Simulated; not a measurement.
A set of 12 reactions (hydrolysis), with CCSD(T)/CBS values in kJ/mol:

```tsv
reaction	ΔE
`C[N](C)[Ga]([NH2])[NH2]` + H₂O → `[NH2][Ga]([NH2])[OH]` + `CNC`	-21.7
`[CH3][GeH]([F])[CH2]F` + H₂O → `[CH3][GeH]([OH])[F]` + `CF`	-71.7
`CN(C)[Si](N)(N(C)C)N(C)C` + H₂O → `CN(C)[Si](O)(N(C)C)N(C)C` + NH₃	-52.4
`[CH3][In]([SH])[Br]` + H₂O → `[CH3][In]([OH])[Br]` + H₂S	60.5
`C[N](C)[Ga]([Cl])[Cl]` + H₂O → `C[N](C)[Ga]([OH])[Cl]` + HCl	62.3
`O=Nc1ccccc1` + H₂O → `Oc1ccccc1` + `N=O`	60.5
`C[S][Sn][NH2]` + H₂O → `[NH2][Sn][OH]` + CH₃SH	33.5
`[O]=[Mo](=[O])([F])[F]` + H₂O → `[O]=[Mo](=[O])([OH])[F]` + H–F	18.5
`[CH3][GeH]([F])[SeH]` + H₂O → `[CH3][GeH]([OH])[F]` + H₂Se	21.2
`Cl[BH][GaH2]` + H₂O → `O[BH][GaH2]` + HCl	-34.2
`S=C[SiH2][SnH3]` + H₂O → `O[SiH2]C=S` + `[SnH4]`	-62.3
`C[CH2][Al]([SiH3])[Cl]` + H₂O → `C[CH2][Al]([OH])[Cl]` + SiH₄	-134.8
```

Computed with an electronic-structure code on PBE0-D4/def2-TZVP structures; ΔE is electronic, products minus reactants. CCSD(T)/CBS is the MP2 limit (def2-TZVPP, def2-QZVPP) plus CCSD(T) − MP2 in def2-TZVPP, frozen cores. This one scheme is used for every species. DFT in def2-TZVPP. B3LYP here is the variant with VWN-RPA as its local correlation; programs differ in this. Elements past krypton have def2 core potentials. For Br, Ga, Ge, In, Mo, Se, Sn outer-core shells are correlated without core-valence functions, which leaves a few kJ/mol of doubt a bond. Scalar relativity is left out up to krypton. Each species was taken in one conformer, which may not be the lowest.

(1) Give the mean, mean absolute and largest difference (level minus CCSD(T)/CBS, kJ/mol) for: PBE0-D4, B3LYP-D4, ωB97X-V, ωB97M-V, r2SCAN, B3LYP, SCS-MP2/def2-TZVPP, CCSD/def2-TZVPP, CCSD(T)/def2-TZVPP, HF/def2-QZVPP, MP2/def2-QZVPP, SCS-MP2/def2-QZVPP, HF/CBS(def2), CCSD/CBS(def2). (An estimate is asked.)

The largest T1 diagnostic in the set is 0.025, for `[O]=[Mo](=[O])([OH])[F]` (customary mark 0.02).

CCSD(T)/CBS is a level of theory with its own doubt, and the functionals carry their triple-zeta basis error, so these figures describe this set and don't rank the functionals.

Answers

(1) The program gave:
| level | mean | mean absolute | largest |
| --- | --- | --- | --- |
| PBE0-D4 | 2.8 | 4.3 | 14.1 |
| B3LYP-D4 | -3.0 | 3.5 | -7.7 |
| ωB97X-V | -5.7 | 6.9 | -12.4 |
| ωB97M-V | -4.8 | 5.7 | -13.4 |
| r2SCAN | -3.4 | 5.0 | -11.6 |
| B3LYP | -7.9 | 9.0 | -18.3 |
| SCS-MP2/def2-TZVPP | -6.3 | 6.7 | -14.6 |
| CCSD/def2-TZVPP | -5.6 | 5.6 | -11.2 |
| CCSD(T)/def2-TZVPP | -3.9 | 3.9 | -8.6 |
| HF/def2-QZVPP | -13.8 | 15.4 | -31.4 |
| MP2/def2-QZVPP | 0.2 | 2.9 | -10.3 |
| SCS-MP2/def2-QZVPP | -4.3 | 4.8 | -13.2 |
| HF/CBS(def2) | -13.8 | 15.4 | -31.4 |
| CCSD/CBS(def2) | -1.7 | 1.9 | -4.5 |

Wall times of runs on species here (2 to 31 atoms): PBE0-D4/def2-TZVPP single point (35 runs), 0.15 to 24 s each on 2 to 11 threads, plus one NVIDIA H100 GPU for 6 of the runs; wB97X-V/def2-TZVPP single point (35 runs), 0.4 to 20 s each on 2 to 11 threads, plus one NVIDIA H100 GPU for 6 of the runs; MP2/def2-QZVPP single point (24 runs), 4.1 to 92 s each on 2 to 11 threads, plus one NVIDIA H100 GPU for 7 of the runs; PBE0-D4/def2-TZVP vibrational analysis (29 runs), 0.8 s to 5 min each on 2 to 4 threads, plus one NVIDIA H100 GPU for 4 of the runs. They ran on various AMD EPYC, Arm Neoverse and Intel Xeon processors (where recorded). Some hosts and some GPUs were shared, and the program was a development build.
